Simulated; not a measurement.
## Isomers

Structures of CH₅AlBF, singlet, relaxed at PBE0-D4/def2-TZVP (vibrations not checked; lower isomers may exist, and structures with a doubtful reference or unclear bonds are left out). Computed with an electronic-structure code (basis: def2-TZVPP); correlated methods freeze the cores. B3LYP uses VWN-RPA correlation.

Task: Rank them by CCSD(T) energy, lowest first, and give each one's height above the lowest. Links in brackets join atoms within 1.22 times the sum of their covalent radii (1.1 for two metals). (An estimate is asked for; the value comes from the calculation.)
A.
CH₅AlBF ([BH2][CH2][AlH][F])
```
9
angstrom
B -0.5667 1.2809 0.0947
C 0.5753 0.4186 -0.3960
Al 0.0993 -1.3799 0.2373
F -0.8679 -2.3004 -0.7294
H -1.5435 1.4463 -0.5797
H -0.5528 1.7357 1.2057
H 0.6588 0.2732 -1.4775
H 1.5461 0.5641 0.0899
H 0.6514 -2.0385 1.5550
```
B.
CH₅AlBF ([BH2][Al]([CH3])[F])
```
9
angstrom
B -1.0042 1.5648 -0.8923
Al 0.2879 -0.0878 -0.5648
C 0.5310 -1.1049 1.0762
F 1.2008 -0.5543 -1.8724
H -2.1338 1.4403 -1.2760
H -0.6689 2.6995 -0.6951
H -0.1828 -0.8307 1.8571
H 0.4324 -2.1788 0.8889
H 1.5378 -0.9481 1.4783
```
C.
CH₅AlBF ([CH3][AlH][BH][F])
```
9
angstrom
C -0.2083 0.7115 -1.4544
Al -0.0020 -0.7274 -0.1432
B 0.3457 -0.3570 1.9604
F -0.6732 -0.2292 2.8078
H 0.6477 0.7159 -2.1397
H -1.0947 0.5455 -2.0758
H -0.2844 1.7074 -1.0128
H -0.0333 -2.2332 -0.6745
H 1.4317 -0.2457 2.4847
```

Result: By the calculation: A (0.000 eV), B (0.721 eV), C (1.375 eV). Heights count from the lowest.

Task: Do PBE-D4, r2SCAN-D4, PBE0-D4, B3LYP-D4, wB97M-V, HF, MP2 give the same order? (A judgement: the text doesn't fix the answer.)

Result: Computed: All do.

No T1 diagnostic of these runs exceeds 0.013.

For scale, one of the runs: CCSD(T)/def2-TZVPP, 205 basis functions, launched by `dft run in.yaml --threads 2 --pin off --events-out ev --progress --plain --max-ram 4352MiB`. The run took 67 s on 2 CPU threads of an Arm Neoverse V2 (shared host), with 2.6 GiB of host memory at its peak.
